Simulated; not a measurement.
Basis-set extrapolation for C$_{3}$H$_{6}$BFSi (`C=C1[SiH2]CB1F`) (PBE0-D4/def2-TZVP geometry, frozen core, the Gaussian-basis code of the program). Multiplicity 1, RHF reference.

```
                      def2-TZVPP   def2-QZVPP
                 HF  -530.289842  -530.309215
    MP2 correlation    -0.943032    -1.012836
CCSD(T) correlation    -1.028705      not run
```

Energies in hartree. Use E(X) = E(∞) + A·exp(−7.88·√X) for Hartree–Fock and E(X) = E(∞) + B·X^(−2.97) for correlation, with X = 3 and 4, and add CCSD(T) minus MP2 of the smaller set to the MP2 limit.

Q: What is the CCSD(T) energy at the basis-set limit?

A: HF limit: -530.309215 + (-0.019373) × 0.13774 = -530.31188. MP2 limit: -1.012836 + (-0.069804) × 0.74074 = -1.06454. Higher-order term: -1.028705 − (-0.943032) = -0.08567. Total: -531.46209 hartree, 376.9 kJ/mol below CCSD(T)/def2-TZVPP.

Wall-clock times of runs on this molecule (12 atoms): PBE0-D4/def2-TZVPP single point, 3.7 s; CCSD(T)/def2-TZVPP single point, 4.5 min. They ran on 4 threads of Arm Neoverse V1. The hosts were shared with other jobs. The program was a development build.
